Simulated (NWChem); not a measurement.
System: InH₄SCl; SMILES of its parts S.[Cl][InH2]

Excerpt of the output:

```
             Northwest Computational Chemistry Package (NWChem) 7.3.0
             --------------------------------------------------------

 C1  symmetry detected

                             Geometry "geometry" -> ""
                             -------------------------

 Output coordinates in angstroms (scale by  1.889725989 to convert to a.u.)

  No.       Tag          Charge          X              Y              Z
 ---- ---------------- ---------- -------------- -------------- --------------
    1 In                  49.0000     0.67296627     0.42528024    -0.00626249
    2 H                    1.0000     1.34737133     0.50126500    -1.58162016
    3 H                    1.0000     1.32885233     0.44284370     1.58169334
    4 Cl                  17.0000    -1.66029915     1.06052339    -0.00521057
    5 S                   16.0000    -0.34197019    -2.24669299    -0.04604207
    6 H                    1.0000    -0.46028106    -2.32857199     1.29778960
    7 H                    1.0000    -1.49468116    -1.53607815    -0.16574791

 Effective nuclear repulsion energy (a.u.)     444.1570215865

                                 NWChem DFT Module
                                 -----------------

 Summary of "ao basis" -> "ao basis" (spherical)
 ------------------------------------------------------------------------------
       Tag                 Description            Shells   Functions and Types
 ---------------- ------------------------------  ------  ---------------------
 In                         def2-svp                10       26   4s4p2d
 H                          def2-svp                 3        5   2s1p
 Cl                         def2-svp                 8       18   4s3p1d
 S                          def2-svp                 8       18   4s3p1d

            General Information
            -------------------
          SCF calculation type: DFT
          Wavefunction type:  closed shell.
          No. of atoms     :     7
          No. of electrons :    58
           Alpha electrons :    29
            Beta electrons :    29
          Charge           :     0
          Spin multiplicity:     1
          Use of symmetry is: off; symmetry adaption is: off
          Maximum number of iterations: 150
          AO basis - number of functions:    82
                     number of shells:    38
          Convergence on energy requested:  1.00D-06
          Convergence on density requested:  1.00D-05
          Convergence on gradient requested:  5.00D-04

              XC Information
              --------------
                        M06-L Method XC Functional
                         M06-L Exchange Functional  1.000
                       M06-L Correlation Potential  1.000

             Grid Information
             ----------------
          Grid used for XC integration:  medium
          Radial quadrature: Mura-Knowles
          Angular quadrature: Lebedev.
          Tag              B.-S. Rad. Rad. Pts. Rad. Cut. Ang. Pts.
          ---              ---------- --------- --------- ---------
          In                  1.55      123          10.0       590
          H                   0.35       45          11.0       434
          Cl                  1.00       88          10.0       590
          S                   1.00       88          11.0       590
          Grid pruning is: on
          Number of quadrature shells:   479
          Spatial weights used:  Erf1

      Superposition of Atomic Density Guess
      -------------------------------------

 Sum of atomic energies:       -1076.71825558

      Non-variational initial energy
      ------------------------------

 Total energy =   -1048.237751
 1-e energy   =   -1980.285854
 2-e energy   =     701.870543
 HOMO         =      -0.329603
 LUMO         =       0.030993

     ---------------------------------------------
      Total Density - Mulliken Population Analysis
     ---------------------------------------------

    Atom       Charge   Shell Charges
 -----------   ------   -------------------------------------------------------
    1 In  21    20.19   2.60 -0.60  0.79  0.37  3.23  2.76  0.71  0.29  9.69  0.36
    2 H    1     1.18   0.66  0.51  0.01
    3 H    1     1.18   0.66  0.51  0.01
    4 Cl  17    17.66   2.00  1.99  1.24  0.73  5.94  2.22  3.53  0.01
    5 S   16    16.20   2.00  1.99  1.19  0.63  5.94  1.75  2.68  0.03
    6 H    1     0.79   0.57  0.19  0.03
    7 H    1     0.80   0.57  0.20  0.03

   convergence    iter        energy       DeltaE   RMS-Dens  Diis-err
 ---------------- ----- ----------------- --------- --------- ---------
 d= 0,ls=0.0,diis     1  -1050.8077770308 -1.28D+03  1.58D-02  2.82D-01
 d= 0,ls=0.0,diis     2  -1050.7963050079  1.15D-02  9.96D-03  3.21D-01
 d= 0,ls=0.0,diis     3  -1050.8438627398 -4.76D-02  2.93D-03  2.61D-02
 d= 0,ls=0.0,diis     4  -1050.8486982184 -4.84D-03  7.75D-04  1.62D-03
 d= 0,ls=0.0,diis     5  -1050.8490103224 -3.12D-04  3.45D-04  2.27D-04
  Resetting Diis
 d= 0,ls=0.0,diis     6  -1050.8490514982 -4.12D-05  8.26D-05  3.12D-05
 d= 0,ls=0.0,diis     7  -1050.8490563954 -4.90D-06  3.11D-05  1.32D-06
 d= 0,ls=0.0,diis     8  -1050.8490563438  5.16D-08  1.68D-05  1.62D-06
 d= 0,ls=0.0,diis     9  -1050.8490566165 -2.73D-07  1.62D-06  1.32D-08

         Total DFT energy =    -1050.849056616538
      One electron energy =    -1982.195258504701
           Coulomb energy =      773.506731722172
    Exchange-Corr. energy =      -72.338090381518
 Nuclear repulsion energy =      230.177560547509

 Numeric. integr. density =       57.999972294763

                       DFT Final Molecular Orbital Analysis
                       ------------------------------------

 Vector   27  Occ=2.000000D+00  E=-2.812089D-01
              MO Center= -7.4D-01,  8.4D-01, -8.5D-02, r^2= 3.7D+00
   Bfn.  Coefficient  Atom+Function         Bfn.  Coefficient  Atom+Function
  ----- ------------  ---------------      ----- ------------  ---------------
    47      0.494044  4 Cl px                44      0.370750  4 Cl px
    11     -0.251500  1 In px                41      0.218185  4 Cl px
    27     -0.172665  2 H  s                 48     -0.141368  4 Cl py
    19      0.134296  1 In d  0              32     -0.128876  3 H  s
    28     -0.121133  2 H  s                 45     -0.104088  4 Cl py

 Vector   28  Occ=2.000000D+00  E=-2.531214D-01
              MO Center= -1.5D+00,  6.7D-01, -3.9D-03, r^2= 2.6D+00
   Bfn.  Coefficient  Atom+Function         Bfn.  Coefficient  Atom+Function
  ----- ------------  ---------------      ----- ------------  ---------------
    48      0.599754  4 Cl py                45      0.424130  4 Cl py
    42      0.249883  4 Cl py                66      0.250969  5 S  py
    63      0.166524  5 S  py                47      0.127685  4 Cl px
    60      0.093817  5 S  py                44      0.092940  4 Cl px
    79     -0.089558  7 H  s                 58      0.068587  5 S  s

 Vector   29  Occ=2.000000D+00  E=-2.428094D-01
              MO Center= -1.1D+00,  9.3D-01, -7.6D-03, r^2= 3.0D+00
   Bfn.  Coefficient  Atom+Function         Bfn.  Coefficient  Atom+Function
  ----- ------------  ---------------      ----- ------------  ---------------
    49      0.596127  4 Cl pz                46      0.420036  4 Cl pz
    43      0.247083  4 Cl pz                33     -0.189791  3 H  s
    28      0.187670  2 H  s                 27      0.153146  2 H  s
    32     -0.150886  3 H  s                 20     -0.126383  1 In d  1
    13     -0.096376  1 In pz                16      0.079217  1 In pz

 Vector   30  Occ=0.000000D+00  E=-3.842626D-02
              MO Center=  2.1D-01, -7.0D-01,  1.7D-01, r^2= 5.9D+00
   Bfn.  Coefficient  Atom+Function         Bfn.  Coefficient  Atom+Function
  ----- ------------  ---------------      ----- ------------  ---------------
    74      0.508304  6 H  s                 15     -0.466014  1 In py
    79     -0.467402  7 H  s                 67     -0.459471  5 S  pz
    12     -0.453615  1 In py                65     -0.432696  5 S  px
    78     -0.223388  7 H  s                 73      0.221536  6 H  s
    58     -0.210811  5 S  s                 14     -0.194326  1 In px

 Vector   31  Occ=0.000000D+00  E=-2.415764D-02
              MO Center=  1.4D-01, -5.1D-01,  1.1D-01, r^2= 6.2D+00
   Bfn.  Coefficient  Atom+Function         Bfn.  Coefficient  Atom+Function
  ----- ------------  ---------------      ----- ------------  ---------------
    74      0.612127  6 H  s                 67     -0.540421  5 S  pz
    15      0.441995  1 In py                12      0.413202  1 In py
    79     -0.374166  7 H  s                 66      0.315751  5 S  py
    73      0.275816  6 H  s                 47     -0.219078  4 Cl px
    78     -0.214706  7 H  s                 14     -0.186658  1 In px

 Vector   32  Occ=0.000000D+00  E=-1.501281D-02
              MO Center=  3.4D-01, -1.3D-01,  1.3D-01, r^2= 5.1D+00
   Bfn.  Coefficient  Atom+Function         Bfn.  Coefficient  Atom+Function
  ----- ------------  ---------------      ----- ------------  ---------------
     3      0.853258  1 In s                  4      0.643987  1 In s
    33     -0.560329  3 H  s                 28     -0.474282  2 H  s
    74     -0.444816  6 H  s                  1     -0.383161  1 In s
    67      0.335798  5 S  pz                47     -0.326650  4 Cl px
    58      0.248713  5 S  s                 40     -0.231780  4 Cl s

     ---------------------------------------------
      Total Density - Mulliken Population Analysis
     ---------------------------------------------

    Atom       Charge   Shell Charges
 -----------   ------   -------------------------------------------------------
    1 In  21    20.35   2.60 -0.60  0.93  0.17  3.23  2.78  0.98  0.18  9.65  0.42
    2 H    1     1.17   0.69  0.48  0.01
    3 H    1     1.18   0.69  0.49  0.01
    4 Cl  17    17.44   2.00  1.99  1.22  0.77  5.93  2.12  3.41  0.01
    5 S   16    16.15   2.00  1.99  1.23  0.64  5.93  1.82  2.50  0.05
    6 H    1     0.86   0.71  0.12  0.03
    7 H    1     0.85   0.69  0.13  0.03

     -------------------------------------------
      Total Density - Lowdin Population Analysis
     -------------------------------------------

    Atom       Charge   Shell Charges
 -----------   ------   -------------------------------------------------------
    1 In  21    20.81   1.39  0.54  0.67  0.43  3.04  2.84  1.08  0.56  9.38  0.89
    2 H    1     1.13   0.60  0.50  0.02
    3 H    1     1.13   0.61  0.50  0.02
    4 Cl  17    17.21   2.00  1.96  1.04  0.83  5.82  2.25  3.30  0.01
    5 S   16    15.77   2.00  1.95  0.96  0.65  5.81  1.88  2.45  0.06
    6 H    1     0.98   0.62  0.28  0.08
    7 H    1     0.98   0.60  0.29  0.09

     Multipole analysis of the density
     ---------------------------------

     L   x y z        total         alpha         beta         nuclear
     -   - - -        -----         -----         ----         -------
     0   0 0 0      0.000000    -29.000000    -29.000000     58.000000

     1   1 0 0      0.571957     18.090084     18.090084    -35.608212
     1   0 1 0     -1.101647     10.700460     10.700460    -22.502567
     1   0 0 1      0.350546      0.009592      0.009592      0.331363

     2   2 0 0    -40.367034   -134.941324   -134.941324    229.515615
     2   1 1 0      3.668104     14.330524     14.330524    -24.992943
     2   1 0 1     -0.137429      0.053263      0.053263     -0.243956
     2   0 2 0    -36.541122   -218.088442   -218.088442    399.635762
     2   0 1 1     -2.011816      1.412693      1.412693     -4.837203
     2   0 0 2    -38.830498    -31.467965    -31.467965     24.105432
```

Level: M06-L/def2-SVP with def2 effective core potentials on In. Geometry: optimised at PBE0/def2-SVP. def2 effective core potentials on In; no spin-orbit coupling.

Which NWChem input produces such a log?

One answer among several that fit: the input that was run:
```
start job
memory heap 200 mb stack 900 mb global 1100 mb
geometry units angstroms noautoz
  In     0.778786     0.265156    -0.047649
  H      1.660884     0.173945    -1.515958
  H      1.206807     0.200253     1.615085
  Cl    -1.371640     1.324572    -0.365404
  S     -0.706584    -2.170548    -0.226929
  H     -1.017679    -2.194796     1.088068
  H     -1.678069    -1.260530    -0.502845
end
basis spherical
  In library def2-svp
  H library def2-svp
  Cl library def2-svp
  S library def2-svp
end
ecp
  In library def2-ecp
end
dft
  xc m06-l
  iterations 150
  mulliken
end
task dft energy
```
